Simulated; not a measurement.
Computed with an electronic-structure code on PBE0-D4/def2-TZVP structures; ΔE is electronic, products minus reactants. CCSD(T)/CBS is the MP2 limit (def2-TZVPP, def2-QZVPP) plus CCSD(T) − MP2 in def2-TZVPP, frozen cores. This one scheme is used for every species. DFT in def2-TZVPP. B3LYP here is the variant with VWN-RPA as its local correlation; programs differ in this. Each species was taken in one conformer, which may not be the lowest.

Reaction (ligand exchange at the Si–C bond): `FC(F)[SiH2][SiH3]` + `[CH3][AlH][OH]` → `[CH3][AlH][O][SiH2][SiH3]` + `FCF`

| level | ΔE (kJ/mol) | difference from CCSD(T)/CBS |
| --- | --- | --- |
| PBE-D4 | -116.2 | 17.5 |
| r2SCAN-D4 | -129.1 | 4.6 |
| PBE0-D4 | -127.0 | 6.7 |
| B3LYP-D4 | -134.3 | -0.6 |
| ωB97X-V | -130.1 | 3.6 |
| ωB97M-V | -128.8 | 4.9 |
| B2PLYP | -134.7 | -1.0 |
| PBE | -113.2 | 20.5 |
| r2SCAN | -127.9 | 5.8 |
| PBE0 | -124.0 | 9.7 |
| B3LYP | -129.8 | 3.9 |
| HF/def2-TZVPP | -157.8 | -24.1 |
| MP2/def2-TZVPP | -139.6 | -5.9 |
| SCS-MP2/def2-TZVPP | -142.1 | -8.4 |
| CCSD/def2-TZVPP | -138.7 | -5.0 |
| CCSD(T)/def2-TZVPP | -135.7 | -2.0 |
| HF/def2-QZVPP | -159.7 | -26.0 |
| MP2/def2-QZVPP | -139.2 | -5.5 |
| SCS-MP2/def2-QZVPP | -141.7 | -8.0 |
| HF/CBS(def2) | -160.0 | -26.3 |
| MP2/CBS(def2) | -137.7 | -4.0 |
| CCSD/CBS(def2) | -136.8 | -3.1 |
| CCSD(T)/CBS | -133.7 | 0 |

Largest T1 diagnostic among the species: 0.013.

In def2-TZVPP, CCSD(T) changes the Hartree–Fock value by +22.1 kJ/mol (the triples alone add +3.1 kJ/mol) and MP2 changes it by +18.2 kJ/mol. From PBE to PBE0 (25 % exact exchange), in def2-TZVPP and without D4, ΔE moves by −10.8 kJ/mol.

CCSD(T)/CBS has its own doubt, a few kJ/mol and more with outer-core shells, so smaller differences from it don't rank the levels.

Wall times of runs on species here (5 to 14 atoms): PBE-D4/def2-TZVPP single point (4 runs), 0.5 to 4.3 s each on 2 to 4 threads; r2SCAN-D4/def2-TZVPP single point (4 runs), 0.9 to 8.5 s each on 2 to 4 threads; CCSD(T)/def2-QZVPP single point, 17 s on 2 threads; CCSD(T)/def2-TZVPP single point (4 runs), 2.5 s to 18 min each on 2 to 4 threads. The processor was Arm Neoverse V1 (where recorded). Some hosts were shared, and the program was a development build.
